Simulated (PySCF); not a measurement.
## NQR parameters of SMILES N#[N]->[W](<-[C-]#[O+])(<-[C-]#[O+])(<-[C-]#[O+])(<-[N]#N)<-[N]#N, C3N6O3W

Geometry:
```csv
atom,x (Å),y (Å),z (Å)
W1,-0.010,-0.004,0.001
N2,0.011,-0.015,2.075
N3,0.030,-0.021,3.187
N4,0.044,0.007,-2.072
N5,0.080,0.013,-3.183
N6,2.126,0.000,0.020
N7,3.235,0.002,0.030
C8,-2.022,-0.007,-0.017
O9,-3.170,-0.008,-0.029
C10,-0.050,2.061,0.012
O11,-0.104,3.204,0.018
C12,-0.044,-2.070,-0.008
O13,-0.095,-3.213,-0.014
```

Calculated values (PySCF integrals, density fitting): field gradients with picture change, PBE0/pcSseg-1 (x2c-TZVPall-2c with s functions decontracted on W), spin–orbit X2C-1e with SNSO screening, isolated molecule, Gaussian nuclear model, PBE0-D3(BJ)/def2-SVP geometry.

Quadrupole moments (barn): 17O -0.02558, 14N 0.02044.

(1) Give Vzz, the asymmetry η and eQq/h.

(2) What do the heavy atoms' gradients become without picture change?

Answers

(1) 
| nucleus | atoms | Vzz (au) | η | eQq/h (MHz) |
| --- | --- | --- | --- | --- |
| 17O | O9 | -0.156 | 0.15 | 0.94 |
| 17O | O11/O13 | -0.264 | 0.03 | 1.59 |
| 14N | N2/N4 | -0.736 | 0.02 | -3.54 |
| 14N | N3/N5 | -0.881 | 0.01 | -4.23 |
| 14N | N6 | -0.783 | 0.04 | -3.76 |
| 14N | N7 | -0.959 | 0.02 | -4.60 |

(2) 
| atoms | with picture change | without |
| --- | --- | --- |
| W1 | -3.011 | -3.222 |

Vzz in au. Without picture change the untransformed operator acts on decoupled orbitals, whose amplitude near the nucleus is too large.

The PySCF run behind this (13 atoms in its input) took 15 min on one thread of Intel Xeon Platinum 8488C, with a peak memory of 2.6 GiB. The host was shared with other jobs, which can slow a run.
